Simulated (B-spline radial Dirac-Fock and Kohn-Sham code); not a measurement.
## Magnetic form factor of the 5f shell of Ac

System: the Ac atom, 1s2 2s2 2p6 3s2 3p6 3d10 4s2 4p6 4d10 4f14 5s2 5p6 5d10 5f2 6s2 6p6 6d1 (an excited configuration).

These are calculated numbers from a radial atomic solver; the model is Dirac-Fock densities. ⟨j_K⟩ is the integral of the 5f radial density with the spherical Bessel function j_K(4πsr), s = sin θ/λ.

```tsv
s (Å⁻¹)	⟨j0⟩	⟨j2⟩	⟨j4⟩	⟨j6⟩
0	1.0000	0.0000	0.0000	0.0000
0.04	0.3056	0.1929	0.0505	0.0087
0.05	0.1864	0.1843	0.0745	0.0194
0.06	0.1197	0.1569	0.0893	0.0322
0.07	0.0859	0.1253	0.0935	0.0438
0.09	0.0606	0.0756	0.0812	0.0560
0.1	0.0552	0.0597	0.0711	0.0565
0.12	0.0471	0.0408	0.0520	0.0511
0.15	0.0363	0.0288	0.0326	0.0378
0.18	0.0269	0.0239	0.0223	0.0268
0.22	0.0172	0.0203	0.0159	0.0176
0.26	0.0104	0.0176	0.0130	0.0126
0.32	0.0040	0.0141	0.0108	0.0091
0.39	0.0002	0.0105	0.0094	0.0073
0.47	-0.0013	0.0071	0.0080	0.0063
0.56	-0.0013	0.0042	0.0065	0.0056
0.68	-0.0005	0.0017	0.0047	0.0047
0.82	0.0004	0.0003	0.0029	0.0037
0.99	0.0009	-0.0002	0.0014	0.0026
1.2	0.0009	-0.0001	0.0004	0.0015
1.45	0.0005	0.0002	0.0000	0.0006
```

Radial moments of the shell: ⟨r²⟩ = 117.0, ⟨r⁴⟩ = 27440, ⟨r⁶⟩ = 1.005e+07 in powers of bohr.
